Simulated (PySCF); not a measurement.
Compound: C3HClF2O.
Geometry (GFN2-xTB, Å), atoms numbered from 1 in this order:
```
atom  x, y, z in Å
O1     2.5289   -0.8245   -0.3687
C2     1.5647   -0.2357   -0.1475
C3     0.4927    0.4602    0.0946
C4    -0.8891   -0.0527   -0.0819
F5    -1.7042    0.8950   -0.5719
F6    -0.9546   -1.0862   -0.9348
Cl7   -1.6041   -0.6036    1.4908
H8     0.5748    1.4568    0.4949
```

Theory: PBE0/pcSseg-1 in PySCF (dipole) on a GFN2-xTB geometry, gas phase.

Masses are those of the commonest isotopes; rigid-rotor values at the optimised geometry. The values belong to one conformer with, in the numbering `[O:1]=[C:2]=[CH:3][C:4]([F:5])([F:6])[Cl:7]`, C2–C3–C4–F5 -142°.

Question: What are A, B and C (MHz)?

Answer: Ia = 140.58, Ib = 351.80, Ic = 396.12 u·Å²; 505379 MHz·u·Å²/I gives A = 3595, B = 1437, C = 1276 MHz.

Question: What kind of rotor is it?

Answer: An asymmetric top; Ray's κ = -0.861.

Question: Is it planar, by Δ = Ic − Ia − Ib?

Answer: Not planar: Δ = Ic − Ia − Ib = -96.25 u·Å². For a rigid frame Δ = −2 Σ m c², so Σ m c² = 48.13 u·Å² lies off the ab plane: 3.58 from hydrogen and 44.55 from heavier atoms. The atom farthest from that plane is 1.89 Å away.

Question: Give the other two planar moments, Paa and Pbb, and the rms extents of the mass along the axes.

Answer: Paa = Σ m a² = (Ib + Ic − Ia)/2 = 303.67 and Pbb = Σ m b² = (Ia + Ic − Ib)/2 = 92.45 u·Å². With the mass M = 125.97 u, the rms extents √(P/M) along a, b and c are 1.55, 0.86, 0.62 Å.

Question: Predict some low-J microwave lines.

Answer: The dipole components are |μa| = 1.10 D, |μb| = 0.13 D, |μc| = 1.51 D. Intensities carry the squares of the components, which stand as 0.53 : 0.01 : 1.00 (a : b : c). Some lines, for components of 0.1 D or more:

```json
{"type": "a", "branch": "Q", "J(Ka,Kc)": "4(1,3) ← 4(1,4)", "MHz": "1605", "lower level (cm⁻¹)": "0.952"}
{"type": "c", "branch": "Q", "J(Ka,Kc)": "2(1,2) ← 2(0,2)", "MHz": "2006", "lower level (cm⁻¹)": "0.271"}
{"type": "b", "branch": "Q", "J(Ka,Kc)": "2(1,1) ← 2(0,2)", "MHz": "2489", "lower level (cm⁻¹)": "0.271"}
{"type": "a", "branch": "R", "J(Ka,Kc)": "1(0,1) ← 0(0,0)", "MHz": "2712", "lower level (cm⁻¹)": "0.000"}
{"type": "b", "branch": "Q", "J(Ka,Kc)": "4(1,3) ← 4(0,4)", "MHz": "3147", "lower level (cm⁻¹)": "0.900"}
{"type": "b", "branch": "R", "J(Ka,Kc)": "2(0,2) ← 1(1,1)", "MHz": "3258", "lower level (cm⁻¹)": "0.162"}
{"type": "a", "branch": "R", "J(Ka,Kc)": "2(1,2) ← 1(1,1)", "MHz": "5264", "lower level (cm⁻¹)": "0.162"}
{"type": "c", "branch": "Q", "J(Ka,Kc)": "4(2,3) ← 4(1,3)", "MHz": "5930", "lower level (cm⁻¹)": "1.005"}
{"type": "b", "branch": "Q", "J(Ka,Kc)": "3(2,1) ← 3(1,2)", "MHz": "6283", "lower level (cm⁻¹)": "0.633"}
{"type": "c", "branch": "Q", "J(Ka,Kc)": "2(2,1) ← 2(1,1)", "MHz": "6475", "lower level (cm⁻¹)": "0.354"}
{"type": "b", "branch": "Q", "J(Ka,Kc)": "3(2,2) ← 3(1,3)", "MHz": "7204", "lower level (cm⁻¹)": "0.601"}
{"type": "a", "branch": "R", "J(Ka,Kc)": "3(1,3) ← 2(1,2)", "MHz": "7891", "lower level (cm⁻¹)": "0.338"}
{"type": "a", "branch": "R", "J(Ka,Kc)": "3(2,2) ← 2(2,1)", "MHz": "8137", "lower level (cm⁻¹)": "0.570"}
{"type": "a", "branch": "R", "J(Ka,Kc)": "3(2,1) ← 2(2,0)", "MHz": "8172", "lower level (cm⁻¹)": "0.570"}
{"type": "b", "branch": "R", "J(Ka,Kc)": "3(1,3) ← 2(0,2)", "MHz": "9897", "lower level (cm⁻¹)": "0.271"}
{"type": "b", "branch": "Q", "J(Ka,Kc)": "3(3,0) ← 3(2,1)", "MHz": "11157", "lower level (cm⁻¹)": "0.843"}
{"type": "b", "branch": "R", "J(Ka,Kc)": "2(2,1) ← 1(1,0)", "MHz": "12061", "lower level (cm⁻¹)": "0.168"}
{"type": "c", "branch": "R", "J(Ka,Kc)": "2(2,0) ← 1(1,0)", "MHz": "12070", "lower level (cm⁻¹)": "0.168"}
{"type": "c", "branch": "R", "J(Ka,Kc)": "2(2,1) ← 1(1,1)", "MHz": "12222", "lower level (cm⁻¹)": "0.162"}
{"type": "b", "branch": "R", "J(Ka,Kc)": "4(1,4) ← 3(0,3)", "MHz": "12306", "lower level (cm⁻¹)": "0.541"}
{"type": "c", "branch": "R", "J(Ka,Kc)": "3(2,1) ← 2(1,1)", "MHz": "14656", "lower level (cm⁻¹)": "0.354"}
{"type": "c", "branch": "R", "J(Ka,Kc)": "3(2,2) ← 2(1,2)", "MHz": "15095", "lower level (cm⁻¹)": "0.338"}
{"type": "c", "branch": "Q", "J(Ka,Kc)": "4(4,1) ← 4(3,1)", "MHz": "15655", "lower level (cm⁻¹)": "1.578"}
{"type": "b", "branch": "Q", "J(Ka,Kc)": "4(4,0) ← 4(3,1)", "MHz": "15655", "lower level (cm⁻¹)": "1.578"}
{"type": "c", "branch": "R", "J(Ka,Kc)": "3(3,1) ← 2(2,1)", "MHz": "19337", "lower level (cm⁻¹)": "0.570"}
{"type": "b", "branch": "R", "J(Ka,Kc)": "4(3,2) ← 3(2,1)", "MHz": "22022", "lower level (cm⁻¹)": "0.843"}
{"type": "b", "branch": "R", "J(Ka,Kc)": "4(3,1) ← 3(2,2)", "MHz": "22067", "lower level (cm⁻¹)": "0.842"}
```

Question: Estimate the classical rotational partition function at 10 K, 200 K and 298.15 K.

Answer: Point group C1, symmetry number σ = 1; q = (√π/σ)·√((kT/h)³/(ABC)), k/h = 20836.6 MHz/K: 2080 at 10 K, 186000 at 200 K, 338000 at 298.15 K.

Not checked by GFN2-xTB frequencies. Constants of a rigid frame at the computed geometry: no zero-point averaging, no centrifugal distortion. Quadrupole hyperfine structure (35Cl) is left out.

The run took 9.6 s on an Arm Neoverse V2 with one thread, shared host. This is the PBE0/pcSseg-1 job that gave the dipole, with the shieldings it also computed.
